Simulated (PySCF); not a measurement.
Calculation: PySCF with PBE-D3(BJ)/def2-TZVP // PBE0-D3(BJ)/def2-TZVP. Gas-phase values, no solvent. One relaxed conformer stands for a flexible species; it need not be the lowest. 

Reference species (SMILES): `C(N)C=C` (neutral, multiplicity 1).

```json
{
  "HOMO–LUMO gap": "4.89 eV",
  "LUMO": "-0.65 eV",
  "HOMO": "-5.54 eV"
}
```

Changed species: `N(=C/C)/C`.

What does the change do to the HOMO–LUMO gap, LUMO and HOMO?

the HOMO–LUMO gap decreases by 0.36 eV, to 4.53 eV; the LUMO falls by 0.24 eV, to -0.89 eV; the HOMO rises by 0.12 eV, to -5.42 eV.
